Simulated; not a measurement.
Reactions of `C[CH](C)[Ga]([SH])[SH]`.

Calculated with an electronic-structure code (gas phase, PBE0-D4/def2-TZVP geometries, no zero-point term in ΔE). CBS: MP2 limit from def2 TZ/QZ plus the TZ coupled-cluster correction, frozen cores. This one scheme is used for every species. DFT in def2-TZVPP. Elements past krypton have def2 core potentials. For Ga, In, Sn outer-core shells are correlated without core-valence functions, which leaves a few kJ/mol of doubt a bond. Scalar relativity is left out up to krypton. Each species was taken in one conformer, which may not be the lowest.

| reaction | CCSD(T)/CBS(def2) (kJ/mol) |
| --- | --- |
| `C[CH](C)[Ga]([SH])[SH]` + `CC(C)[O][SnH2][F]` → `CC(C)[O][Ga]([SH])[CH](C)C` + `[F][SnH2][SH]` | ? |
| `C[CH](C)[Ga]([SH])[SH]` + H₂O → `[OH][Ga]([SH])[SH]` + propane | -62 |
| `C[CH](C)[Ga]([SH])[SH]` + CH₃OH → `C[O][Ga]([SH])[SH]` + propane | ? |
| `C[CH](C)[Ga]([SH])[SH]` + `OB(S)Cl` → `CC(C)OB(S)Cl` + `[SH][GaH][SH]` | 51 |
| `C[CH](C)[Ga]([SH])[SH]` + `[OH][In]([Cl])[Cl]` → `CC(C)[O][In]([Cl])[Cl]` + `[SH][GaH][SH]` | 53 |
| `C[CH](C)[Ga]([SH])[SH]` + H₂O → `C[CH](C)[Ga]([OH])[SH]` + H₂S | 39 |
| `C[CH](C)[Ga]([SH])[SH]` + H₂ → `[SH][GaH][SH]` + propane | -29 |
| `C[CH](C)[Ga]([SH])[SH]` + H₂S → `[SH][Ga]([SH])[SH]` + propane | -99 |
| `C[CH](C)[Ga]([SH])[SH]` → `[SH][GaH][SH]` + propene | ? |
| `C[CH](C)[Ga]([SH])[SH]` + `[F][Sn][Cl]` → `[F][Ga]([SH])[SH]` + `C[CH](C)[Sn][Cl]` | 50 |

Task: Fill in the missing values. (Estimate.)

Result: The calculation gave: `C[CH](C)[Ga]([SH])[SH]` + `CC(C)[O][SnH2][F]` → `CC(C)[O][Ga]([SH])[CH](C)C` + `[F][SnH2][SH]`: +6.4 kJ/mol; `C[CH](C)[Ga]([SH])[SH]` + CH₃OH → `C[O][Ga]([SH])[SH]` + propane: -64.3 kJ/mol; `C[CH](C)[Ga]([SH])[SH]` → `[SH][GaH][SH]` + propene: +125.5 kJ/mol.

Largest T1 diagnostic: 0.016, for `[F][Sn][Cl]`.

Wall-clock times of runs on species here (2 to 24 atoms): PBE0-D4/def2-TZVPP single point (22 runs), 0.05 to 9.5 s each on 2 to 8 threads, plus one NVIDIA H100 GPU for 6 of the runs; PBE0-D4/def2-TZVP vibrational analysis (16 runs), 0.15 s to 3.3 min each on 2 to 8 threads, plus one NVIDIA H100 GPU for one of the runs. They ran on various AMD EPYC and Arm Neoverse processors (where recorded). Some hosts and some GPUs were shared, and the program was a development build.
